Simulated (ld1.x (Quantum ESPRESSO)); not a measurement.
## Scattering properties, PAW potential for tantalum

```
Element                 : Ta (Z = 73)
Generator               : ld1.x (Quantum ESPRESSO) 7.5
Type                    : PAW
Functional              : PBE
Relativity              : scalar-relativistic
Frozen core             : [Kr] 4d10 4f14
Valence charge          : 13
Reference configuration : 5s2 5p6 5d3 6s0 6p0 (charge +2)
Partial waves           : 5s (bound): rcut 1.40, rcutus 1.45 bohr; 6s (bound, empty): rcut 1.40, rcutus 1.45 bohr; 5p (bound): rcut 2.20, rcutus 2.30 bohr; 6p (bound, empty): rcut 2.20, rcutus 2.30 bohr; 5d (bound): rcut 2.25, rcutus 2.90 bohr; 5d channel at -0.25 Ry: rcut 2.25, rcutus 2.90 bohr
Local potential         : all-electron potential smoothed inside 2.45 bohr (lloc = -1)
Core correction         : Bessel-smoothed model core inside 1.00 bohr
Augmentation charge     : BG, radius 1.35 bohr
```

The phase is arctan(r·u′/u) with u = r·R(r), unwrapped; energies in Ry, scanned from -9 to 5 Ry. A pole is an energy at which the radial function vanishes at the test radius. The pseudo phase is shifted by a multiple of π to meet the all-electron one at the reference energy, and phase errors are pseudo minus all-electron; the curves can meet again beyond the range given. Levels narrower than the energy grid can be missing from the lists of poles. n/a: not evaluated, since a narrow level or a reset projector energy made the automatic matching unsafe.

Problem. For each channel, where are the poles, and over which energies does the pseudopotential scatter like the atom?

Solution.

```json
{"channel": "s", "radius (bohr)": "3.17", "reference energy (Ry)": "-1.35", "poles, all-electron": "-0.23", "poles, pseudo": "-0.23", "unbroken range about the reference energy with phases within 0.05 rad": "n/a", "phase error 1 Ry above the reference energy (rad)": "n/a"}
{"channel": "p", "radius (bohr)": "3.17", "reference energy (Ry)": "-0.92", "poles, all-electron": "-4.01, 0.97", "poles, pseudo": "-4.01, 0.90", "unbroken range about the reference energy with phases within 0.05 rad": "below 2.0", "phase error 1 Ry above the reference energy (rad)": "-0.004"}
{"channel": "d", "radius (bohr)": "3.17", "reference energy (Ry)": "-1.35", "poles, all-electron": "-1.08, 3.12", "poles, pseudo": "-1.08, 2.09", "unbroken range about the reference energy with phases within 0.05 rad": "below 0.4", "phase error 1 Ry above the reference energy (rad)": "-0.000"}
```

Phases in the d channel:

| E (Ry) | all-electron | pseudo |
| --- | --- | --- |
| -9.00 | 1.459 | 1.458 |
| -8.52 | 1.455 | 1.455 |
| -8.04 | 1.452 | 1.451 |
| -7.56 | 1.447 | 1.446 |
| -7.08 | 1.442 | 1.441 |
| -6.60 | 1.437 | 1.436 |
| -6.12 | 1.430 | 1.429 |
| -5.64 | 1.423 | 1.422 |
| -5.16 | 1.415 | 1.413 |
| -4.68 | 1.404 | 1.403 |
| -4.20 | 1.391 | 1.390 |
| -3.72 | 1.375 | 1.373 |
| -3.24 | 1.352 | 1.350 |
| -2.76 | 1.318 | 1.315 |
| -2.28 | 1.254 | 1.251 |
| -1.80 | 1.051 | 1.047 |
| -1.32 | -1.219 | -1.219 |
| -0.84 | -1.693 | -1.694 |
| -0.36 | -1.844 | -1.844 |
| 0.12 | -2.055 | -2.059 |
| 0.60 | -2.723 | -2.835 |
| 1.08 | -4.028 | -4.211 |
| 1.56 | -4.435 | -4.559 |
| 2.04 | -4.576 | -4.702 |
| 2.52 | -4.651 | -4.810 |
| 3.00 | -4.702 | -4.950 |
| 3.48 | -4.742 | -5.280 |
| 3.96 | -4.782 | -6.546 |
| 4.44 | -4.826 | -7.374 |
| 4.92 | -4.889 | -7.583 |

Time and hardware: the calculation behind this took 1.1 s of wall time on one thread (processor not recorded).
